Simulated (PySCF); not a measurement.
Cost against size for one kind of job: GIAO PBE0/pcSseg-1 NMR shielding, non-relativistic, gas phase (PySCF 2.14.0, density-fitted response routines); work: shieldings, ring-centre shieldings, charges and field gradients. Hardware: an Arm Neoverse N1 with one thread, no GPU, shared host. The host was shared with other jobs, so the times are rough. Peak memory is the resident size of the whole Python process, interpreter and libraries included.

```tsv
species (SMILES)	atoms	electrons	basis functions	SCF cycles	wall time	peak memory
FB(F)C[C@@H]1CO1	12	54	144	13	?	?
C[C@@]1(F)C[Se][SiH2]1	13	82	168	12	42 s	0.71 GiB
[SiH3][C@@H]1CC=CC[AsH]1	18	88	205	12	75 s	0.86 GiB
C1[AsH][SiH2][C@H]2C[C@@H]1C2	18	88	205	11	73 s	0.86 GiB
C=C[Si@@H]1CCC[AsH]1	18	88	205	12	78 s	0.87 GiB
CC[C@@]1(O[C@H](C)F)CCO1	23	80	235	14	1.7 min	0.98 GiB
COC[C@@](F)(OC)C1CC1	23	80	235	14	1.7 min	1.2 GiB
CO[C@@H]1CC[C@H](CF)CO1	23	80	235	14	?	?
CO[C@@]1(F)CCCCOC1	23	80	235	14	1.7 min	1.1 GiB
```

Estimate the withheld figures.

`FB(F)C[C@@H]1CO1`: 26 s, 0.70 GiB; `CO[C@@H]1CC[C@H](CF)CO1`: 1.7 min, 0.98 GiB.
